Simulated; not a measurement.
All-electron atom: Tl VIII in [Kr] 4d10 4f14 5s1 5p6 5d7 (not the ground configuration). Calculated with a radial shooting solver on a logarithmic mesh with Libxc functionals: non-relativistic Kohn-Sham, PBE, spin-polarised, spherical densities, point nucleus; open shells are filled with parallel spins first (spin-orbit coupling, left out, can overturn this in heavy ions); relativity is left out, which matters for an element this heavy.

Normalised radial functions P(r) = r R(r), r in bohr:

```
   r/bohr * 5s up (the largest magnitude, 1.23, reaches the edge; | marks zero)
 0.002481                             | *
 0.003761                             |  *
 0.005701                             |   *
 0.008642                             |    *
   0.0131                             |   *
  0.01986                             | *
   0.0301                          *  |
  0.04563                      *      |
  0.06917                        *    |
   0.1049                             |    *
    0.159                             |         *
    0.241                         *   |
   0.3653              *              |
   0.5537                             |     *
   0.8394                             |                          *
    1.262                             |                 *
    1.913                             |   *
      2.9                             *
```

5s up: eigenvalue -206.08 eV, 4 radial nodes at r = 0.0238, 0.0888, 0.223, 0.509 bohr, <r> = 0.950 bohr, 90 % of the charge inside 1.34 bohr.

Run time: the calculation behind this took 0.17 s of wall time on one thread (processor not recorded).
